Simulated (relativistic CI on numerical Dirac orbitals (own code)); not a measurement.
# Forbidden lines of Lr³⁰⁺

Method of calculation: Dirac-Coulomb-Breit CI, orbitals from a KLI potential per configuration, model QED (radiative potential, 1s self-energy scaled to tabulated hydrogen-like ionisation energies), unscaled Slater integrals (own radial code, finite nucleus).

Configuration list (outside the closed core [Kr] 4d10 4f14): 5s²5p⁶5d⁵, 5s²5p⁶5d⁴5f, 5s²5p⁵5d⁶, 5s²5p⁶5d⁴6p, 5s²5p⁶5d³5f6s, 5s²5p⁶5d³6s6p, 5s²5p⁶5d³6s², 5s²5p⁶5d²5f6s², 5s²5p⁶5d²6s²6p, 5p⁶5d⁷, 5p⁵5d⁸. Double excitations out of closed p, d and f shells are left out; levels of such configurations are missing from the list, as are those of other unlisted configurations, and high levels can miss mixing partners.

| λ vac (Å) | Lower | Upper | Type | A (s⁻¹) | E lower (cm⁻¹) | E upper (cm⁻¹) |
| --- | --- | --- | --- | --- | --- | --- |
| 393.99 | 5s²5p⁶5d⁵ ²D5/2 [1] | 5s²5p⁶5d⁵ ²D3/2 [10] | M1 | 8.59e+03 | 0 | 253812 |
| 459.00 | 5s²5p⁶5d⁵ ⁶S5/2 [2] | 5s²5p⁶5d⁵ ⁴P3/2 [17] | M1 | 6.32e+04 | 149003 | 366869 |
| 466.24 | 5s²5p⁶5d⁵ ²D5/2 [1] | 5s²5p⁶5d⁵ ²F7/2 [9] | M1 | 2.46e+03 | 0 | 214483 |
| 467.35 | 5s²5p⁶5d⁵ ⁴D3/2 [4] | 5s²5p⁶5d⁵ ²D3/2 [22] | M1 | 1.72e+04 | 181586 | 395559 |
| 467.59 | 5s²5p⁶5d⁵ ⁴G7/2 [3] | 5s²5p⁶5d⁵ ⁴F5/2 [21] | M1 | 5.26e+04 | 178336 | 392197 |
| 471.07 | 5s²5p⁶5d⁵ ⁴G7/2 [3] | 5s²5p⁶5d⁵ ²G7/2 [20] | M1 | 1.88e+03 | 178336 | 390618 |
| 474.81 | 5s²5p⁶5d⁵ ⁴D3/2 [4] | 5s²5p⁶5d⁵ ⁴F5/2 [21] | M1 | 2.44e+04 | 181586 | 392197 |
| 485.17 | 5s²5p⁶5d⁵ ⁴G7/2 [3] | 5s²5p⁶5d⁵ ²H9/2 [19] | M1 | 2.31e+04 | 178336 | 384449 |
| 490.40 | 5s²5p⁶5d⁵ ²D5/2 [1] | 5s²5p⁶5d⁵ ²D5/2 [7] | M1 | 1.49e+03 | 0 | 203915 |
| 500.26 | 5s²5p⁶5d⁵ ²H11/2 [5] | 5s²5p⁶5d⁵ ²H9/2 [19] | M1 | 2.71e+04 | 184555 | 384449 |
| 505.50 | 5s²5p⁶5d⁵ ⁶S5/2 [2] | 5s²5p⁶5d⁵ ⁴D7/2 [12] | M1 | 3.17e+04 | 149003 | 346829 |
| 512.95 | 5s²5p⁶5d⁵ ²G9/2 [6] | 5s²5p⁶5d⁵ ²G7/2 [20] | M1 | 2.43e+04 | 195666 | 390618 |
| 521.13 | 5s²5p⁶5d⁵ ⁴G7/2 [3] | 5s²5p⁶5d⁵ ²F5/2 [18] | M1 | 3.94e+04 | 178336 | 370226 |
| 521.80 | 5s²5p⁶5d⁵ ²D5/2 [7] | 5s²5p⁶5d⁵ ²D3/2 [22] | M1 | 3.03e+04 | 203915 | 395559 |
| 529.71 | 5s²5p⁶5d⁵ ²G9/2 [6] | 5s²5p⁶5d⁵ ²H9/2 [19] | M1 | 8.22e+04 | 195666 | 384449 |
| 530.11 | 5s²5p⁶5d⁵ ⁴D3/2 [4] | 5s²5p⁶5d⁵ ²F5/2 [18] | M1 | 1.75e+04 | 181586 | 370226 |
| 531.12 | 5s²5p⁶5d⁵ ²D5/2 [7] | 5s²5p⁶5d⁵ ⁴F5/2 [21] | M1 | 3.56e+03 | 203915 | 392197 |
| 535.61 | 5s²5p⁶5d⁵ ²D5/2 [7] | 5s²5p⁶5d⁵ ²G7/2 [20] | M1 | 2.09e+03 | 203915 | 390618 |
| 539.71 | 5s²5p⁶5d⁵ ⁴D3/2 [4] | 5s²5p⁶5d⁵ ⁴P3/2 [17] | M1 | 1.05e+05 | 181586 | 366869 |
| 544.26 | 5s²5p⁶5d⁵ ⁴P1/2 [8] | 5s²5p⁶5d⁵ ²D3/2 [22] | M1 | 8.98e+03 | 211824 | 395559 |
| 550.70 | 5s²5p⁶5d⁵ ²D5/2 [1] | 5s²5p⁶5d⁵ ⁴D3/2 [4] | M1 | 1.17e+05 | 0 | 181586 |
| 552.44 | 5s²5p⁶5d⁵ ²H11/2 [5] | 5s²5p⁶5d⁵ ²I13/2 [16] | M1 | 1.75e+04 | 184555 | 365569 |
| 553.01 | 5s²5p⁶5d⁵ ⁴D3/2 [4] | 5s²5p⁶5d⁵ ⁴D1/2 [15] | M1 | 1.04e+05 | 181586 | 362413 |
| 560.74 | 5s²5p⁶5d⁵ ²D5/2 [1] | 5s²5p⁶5d⁵ ⁴G7/2 [3] | M1 | 5.28e+04 | 0 | 178336 |
| 562.70 | 5s²5p⁶5d⁵ ²F7/2 [9] | 5s²5p⁶5d⁵ ⁴F5/2 [21] | M1 | 4.36e+04 | 214483 | 392197 |
| 567.75 | 5s²5p⁶5d⁵ ²F7/2 [9] | 5s²5p⁶5d⁵ ²G7/2 [20] | M1 | 1.45e+04 | 214483 | 390618 |
| 567.85 | 5s²5p⁶5d⁵ ⁴G7/2 [3] | 5s²5p⁶5d⁵ ⁴G9/2 [14] | M1 | 4.49e+04 | 178336 | 354438 |
| 568.99 | 5s²5p⁶5d⁵ ⁶S5/2 [2] | 5s²5p⁶5d⁵ ⁶S5/2 [11] | M1 | 2.08e+05 | 149003 | 324753 |
| 588.35 | 5s²5p⁶5d⁵ ²F7/2 [9] | 5s²5p⁶5d⁵ ²H9/2 [19] | M1 | 1.27e+04 | 214483 | 384449 |
| 588.64 | 5s²5p⁶5d⁵ ²H11/2 [5] | 5s²5p⁶5d⁵ ⁴G9/2 [14] | M1 | 2.88e+04 | 184555 | 354438 |
| 593.49 | 5s²5p⁶5d⁵ ⁴G7/2 [3] | 5s²5p⁶5d⁵ ⁴D7/2 [12] | M1 | 4.61e+04 | 178336 | 346829 |
| 601.28 | 5s²5p⁶5d⁵ ²D5/2 [7] | 5s²5p⁶5d⁵ ²F5/2 [18] | M1 | 4.50e+04 | 203915 | 370226 |
| 602.33 | 5s²5p⁶5d⁵ ²H11/2 [5] | 5s²5p⁶5d⁵ ⁴G11/2 [13] | M1 | 7.36e+04 | 184555 | 350577 |
| 613.67 | 5s²5p⁶5d⁵ ²D5/2 [7] | 5s²5p⁶5d⁵ ⁴P3/2 [17] | M1 | 3.79e+04 | 203915 | 366869 |
| 642.08 | 5s²5p⁶5d⁵ ²F7/2 [9] | 5s²5p⁶5d⁵ ²F5/2 [18] | M1 | 1.33e+04 | 214483 | 370226 |
| 644.98 | 5s²5p⁶5d⁵ ⁴P1/2 [8] | 5s²5p⁶5d⁵ ⁴P3/2 [17] | M1 | 1.03e+04 | 211824 | 366869 |
| 645.53 | 5s²5p⁶5d⁵ ²G9/2 [6] | 5s²5p⁶5d⁵ ⁴G11/2 [13] | M1 | 1.25e+04 | 195666 | 350577 |
| 661.54 | 5s²5p⁶5d⁵ ²G9/2 [6] | 5s²5p⁶5d⁵ ⁴D7/2 [12] | M1 | 2.91e+04 | 195666 | 346829 |
| 664.06 | 5s²5p⁶5d⁵ ⁴P1/2 [8] | 5s²5p⁶5d⁵ ⁴D1/2 [15] | M1 | 4.55e+04 | 211824 | 362413 |
| 671.13 | 5s²5p⁶5d⁵ ²D5/2 [1] | 5s²5p⁶5d⁵ ⁶S5/2 [2] | M1 | 1.08e+05 | 0 | 149003 |
| 682.98 | 5s²5p⁶5d⁵ ⁴G7/2 [3] | 5s²5p⁶5d⁵ ⁶S5/2 [11] | M1 | 1.52e+04 | 178336 | 324753 |
| 699.72 | 5s²5p⁶5d⁵ ²D5/2 [7] | 5s²5p⁶5d⁵ ⁴D7/2 [12] | M1 | 1.98e+04 | 203915 | 346829 |
| 714.52 | 5s²5p⁶5d⁵ ²F7/2 [9] | 5s²5p⁶5d⁵ ⁴G9/2 [14] | M1 | 1.11e+04 | 214483 | 354438 |
| 722.62 | 5s²5p⁶5d⁵ ²D3/2 [10] | 5s²5p⁶5d⁵ ⁴F5/2 [21] | M1 | 2.75e+04 | 253812 | 392197 |
| 859.00 | 5s²5p⁶5d⁵ ²D3/2 [10] | 5s²5p⁶5d⁵ ²F5/2 [18] | M1 | 5.67e+03 | 253812 | 370226 |

Terms are leading LS components. Brackets give the number of a level in order of energy, since labels repeat. The list gives strong lines, with weight on those to low levels, among the lowest 200 of 1569 levels, so that lines to higher ones, which can be the strongest, are missing. Levels whose partners in the same complex of configurations lie outside the list can be far off, and so can their lines. Rates are taken at the computed energies, electric ones in the length gauge.

At this charge energies of transitions that change n are usually good to better than 1 %, and those within a shell (Δn = 0) to a few per cent. Terms inside the open d or f shell come out 10 to 20 % too wide with unscaled integrals.

Question: From the table, what is the radiative lifetime of 5s²5p⁶5d⁵ ⁴F5/2?

Answer: The listed rates from this level add up to about 1.52e+05 s⁻¹, 99 % of its decay; with all channels τ = 6.52e-06 s.

LS names give the leading component of a level, which can be under half, so a name can repeat, a term be missing and a line seem to break the LS rules.

The calculation behind this took 1.7 s of wall time on one thread of Intel Xeon Platinum 8375C (Ice Lake). The host was shared, so the time is rough.
